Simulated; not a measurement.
Species: Tb I. Configuration: [Xe] 4f9 6s2.

All-electron calculation, scalar-relativistic Kohn-Sham, LDA (Slater exchange, Perdew-Zunger correlation), spin-unpolarised, spherical densities, finite nucleus; Fermi nuclear charge, rms radius 5.06 fm. Program: a radial shooting solver on a logarithmic mesh with Libxc functionals.

Energy parts (eV):
total: -318381.37
kinetic: 342533.06
electron-nucleus: -778230.14
Hartree: 124067.48
exchange-correlation: -6751.77

Orbitals (lengths in bohr, moments of r in powers of bohr; r(max) is where P^2 peaks; r(90%) holds 90 % of the orbital's charge):
orbital	occ.	eigenvalue (eV)	<r>	<r^2>	r(max)	r(90%)
1s	2	-51803.47	0.02152	0.0006325	0.01366	0.0390
2s	2	-8588.830	0.09157	0.009902	0.07757	0.142
2p	6	-7636.333	0.08091	0.007992	0.06281	0.132
3s	2	-1904.424	0.2396	0.06562	0.2200	0.351
3p	6	-1610.571	0.2383	0.06580	0.2159	0.356
3d	10	-1226.527	0.2166	0.05512	0.1763	0.337
4s	2	-376.6084	0.5418	0.3314	0.5048	0.779
4p	6	-279.7817	0.5740	0.3749	0.5270	0.835
4d	10	-146.7840	0.6241	0.4524	0.5466	0.939
5s	2	-47.6095	1.326	1.982	1.180	1.92
5p	6	-24.9459	1.575	2.832	1.348	2.33
6s	2	-3.8566	4.104	19.20	3.450	6.10
4f	9	-3.2392	0.9096	1.164	0.5545	1.60
5d	0	-1.4664	3.370	14.50	2.144	5.74
6p	0	-1.2225	5.853	39.49	4.823	8.83
7s	0	-0.0779	14.92	275.8	10.77	24.3

The highest occupied level is 4f at -3.239 eV. The density falls to 0.001 e/bohr^3 at r = 5.16 bohr. The electron density at the nucleus is 7.174e+05 e/bohr^3 (large components only).

Cost: the calculation behind this took 0.14 s on one thread (processor not recorded).
